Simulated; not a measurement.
All-electron atom: Bk IV in [Rn] 5f8.

Calculated with a radial shooting solver on a logarithmic mesh with Libxc functionals: Dirac Kohn-Sham, PBEsol, spin-unpolarised, spherical densities, finite nucleus; open shells fill j = l - 1/2 first; Fermi nuclear charge, rms radius 5.82 fm (estimated from 0.836 A^(1/3) + 0.57 fm).

Energy parts (eV):
total: -875934.92
kinetic: 1104314.48
electron-nucleus: -2287814.87
Hartree: 321719.70
exchange-correlation: -14154.24

Orbitals (lengths in bohr, moments of r in powers of bohr; <r^-3> diverges for s and p1/2):
orbital	occ.	eigenvalue (eV)	<r^2>	<r^-3>
1s1/2	2	-131686.2	0.0002250	-
2s1/2	2	-25125.37	0.003283	-
2p1/2	2	-24308.14	0.002230	-
2p3/2	4	-19314.65	0.003388	42890
3s1/2	2	-6469.542	0.02128	-
3p1/2	2	-6088.857	0.01898	-
3p3/2	4	-4922.468	0.02504	10890
3d3/2	4	-4317.603	0.01865	1949
3d5/2	6	-4088.312	0.02025	1451
4s1/2	2	-1718.326	0.09758	-
4p1/2	2	-1542.443	0.09655	-
4p3/2	4	-1230.175	0.1229	2959
4d3/2	4	-950.2143	0.1205	503.0
4d5/2	6	-893.8768	0.1286	363.8
4f5/2	6	-525.0130	0.1186	92.82
4f7/2	8	-509.6833	0.1224	86.23
5s1/2	2	-411.5643	0.4052	-
5p1/2	2	-340.1965	0.4342	-
5p3/2	4	-261.4422	0.5531	742.4
5d3/2	4	-156.5032	0.6789	107.0
5d5/2	6	-144.7590	0.7285	76.01
5f5/2	6	-32.1729	1.601	10.01
5f7/2	2	-30.6042	1.696	9.031
6s1/2	2	-81.6975	1.939	-
6p1/2	2	-60.3480	2.385	-
6p3/2	4	-47.3493	3.206	116.6

The highest occupied level is 5f7/2 at -30.604 eV. The electron density at the nucleus is 9.439e+06 e/bohr^3.

The run behind this took 0.18 s of wall time on one thread (processor not recorded).
